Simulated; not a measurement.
Consider the substitution at a C–C bond: `CCCCC#N` + `BO` → `BOC#N` + `CCCC`.

Gas-phase electronic energies from the program, PBE0-D4/def2-TZVP geometries. CCSD(T)/CBS is the MP2 limit (def2-TZVPP, def2-QZVPP) plus CCSD(T) − MP2 in def2-TZVPP, frozen cores. This one scheme is used for every species. DFT in def2-TZVPP. One conformer a species, not always the lowest.

CCSD(T)/CBS gives +1.09 eV.

Another level gave +0.99 eV. Which?
A. RPA@PBE/def2-TZVPP
B. CAM-B3LYP/def2-TZVPP
C. BLYP/def2-TZVPP
D. MP2/def2-TZVPP

B. CAM-B3LYP 0.99, BLYP 0.91, RPA@PBE/def2-TZVPP 1.03, MP2/def2-TZVPP 1.12 eV.

Largest T1 diagnostic among the species: 0.016.

At CCSD(T), def2-SVP lies −0.06 eV from the extrapolated value and def2-TZVPP −0.02 eV. In def2-TZVPP, CCSD(T) changes the Hartree–Fock value by +0.11 eV (the triples alone add +0.00 eV) and MP2 changes it by +0.16 eV. Leaving LDA and LC-ωPBE aside and taking each functional with its dispersion term where it has one, the values, not all of them listed here, spread over 0.12 eV, from BLYP-D4 to ωB97M-V.

CCSD(T)/CBS has its own doubt, a few kJ/mol and more with outer-core shells, so smaller differences from it don't rank the levels.

Wall times of runs on species here: PBE0-D4/def2-TZVP vibrational analysis (4 runs), 13 s to 3.1 min each. They ran on 2 threads of AMD EPYC 7R13 or Arm Neoverse V1 (where recorded), plus one NVIDIA H100 GPU for one of the runs. Some shared hosts and GPUs; development build.
